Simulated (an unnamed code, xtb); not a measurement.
CH7NSi2: which of two structures lies lower

We compare I, a singlet given by its coordinates, with II, `C1[SiH2]N[SiH2]1`, a singlet. Both are isolated molecules in the gas phase, relaxed with B3LYP-D3(BJ)/def2-SVP.

I (Å):

```xyz
11

C    -2.2695   -1.4592    1.4373
N    -0.4217    0.4529    0.5739
Si   -0.5207   -0.7597    1.8288
Si   -1.5307    0.9541   -0.7037
H    -2.3262   -1.8673    0.4111
H    -2.5355   -2.2691    2.1346
H    -3.0471   -0.6770    1.5195
H    -1.8378   -0.1716   -1.6316
H     0.4540    0.9752    0.5834
H    -2.8202    1.4494   -0.1429
H    -0.8768    2.0535   -1.4699
```

Close contacts (Å): C1–Si3 1.92, N2–Si3 1.75, N2–Si4 1.76, C1–H5 1.11, C1–H6 1.10, C1–H7 1.11, N2–H9 1.02, Si4–H8 1.49, Si4–H10 1.49, Si4–H11 1.49.

II (Å):

| atom | x (Å) | y (Å) | z (Å) |
| --- | --- | --- | --- |
| C | -2.1073 | -1.2243 | 0.3478 |
| N | -1.0659 | 1.0997 | 0.5086 |
| Si | -0.3555 | -0.4846 | 0.2547 |
| Si | -2.7306 | 0.5548 | 0.6145 |
| H | -2.2790 | -1.9088 | 1.1920 |
| H | -2.4584 | -1.7066 | -0.5767 |
| H | 0.3450 | -0.6607 | -1.0546 |
| H | 0.5868 | -0.9336 | 1.3255 |
| H | -0.6524 | 2.0225 | 0.5724 |
| H | -3.6371 | 1.0820 | -0.4514 |
| H | -3.3965 | 0.8096 | 1.9289 |

Quicker runs give these differences E(II) − E(I): GFN2-xTB −0.603 eV; HF/STO-3G −0.769 eV (at GFN2-xTB geometries); r2SCAN-D4/def2-SVP −0.905 eV (at GFN2-xTB geometries).

Q: Estimate E(II) − E(I) at the level CCSD(T)/def2-SVP + ΔMP2/def2-TZVPP.

A: Calculated at CCSD(T)/def2-SVP + ΔMP2/def2-TZVPP: E(II) − E(I) = −0.946 eV, so structure II lies lower.

The same difference at several levels:

| level | geometry | E(II) − E(I) (eV) | departure from the last row (eV) | job, with rough time for the two |
| --- | --- | --- | --- | --- |
| GFN2-xTB | GFN2-xTB | −0.603 | +0.343 | optimisation |
| HF/STO-3G | GFN2-xTB | −0.769 | +0.176 | single point, 1.1 s |
| r2SCAN-D4/def2-SVP | GFN2-xTB | −0.905 | +0.041 | single point, 4.5 s |
| B3LYP-D3(BJ)/def2-SVP | B3LYP-D3(BJ)/def2-SVP | −0.776 | +0.169 | optimisation, 62 s |
| HF/def2-SVP | B3LYP-D3(BJ)/def2-SVP | −0.872 | +0.074 | part of the CCSD(T) run |
| MP2/def2-SVP | B3LYP-D3(BJ)/def2-SVP | −0.964 | −0.018 | part of the CCSD(T) run |
| CCSD(T)/def2-SVP | B3LYP-D3(BJ)/def2-SVP | −0.787 | +0.159 | single point |
| CCSD(T)/def2-SVP + ΔMP2/def2-TZVPP | B3LYP-D3(BJ)/def2-SVP | −0.946 |  | single point, 27 s |

The levels shown agree on the order. The largest departure from CCSD(T)/def2-SVP + ΔMP2/def2-TZVPP is that of GFN2-xTB, 0.343 eV. The last row adds to CCSD(T) the change of the MP2 difference between the two basis sets, here −0.159 eV, a large step that makes the value less sure.

With harmonic frequencies from B3LYP-D3(BJ)/def2-SVP (ideal gas, rigid rotor, one conformer each, 298.15 K, 1 atm): on the last row, ΔE + ΔZPE = −0.956, ΔH = −0.998, ΔG = −0.869 eV.

The correlated steps freeze 12 core orbitals. Programs: unnamed code, xtb 6.7.1; the last row on 2 threads of Intel(R) Xeon(R) Platinum 8375C CPU @ 2.90GHz (Ice Lake) on a shared host.

Wall times with 11 atoms in the input: unnamed code (12 runs), 0.45 s to 2.1 min each. They ran on 2 threads of Intel Xeon Platinum 8375C (Ice Lake). The machines were shared with other jobs. The unnamed code was a development build.
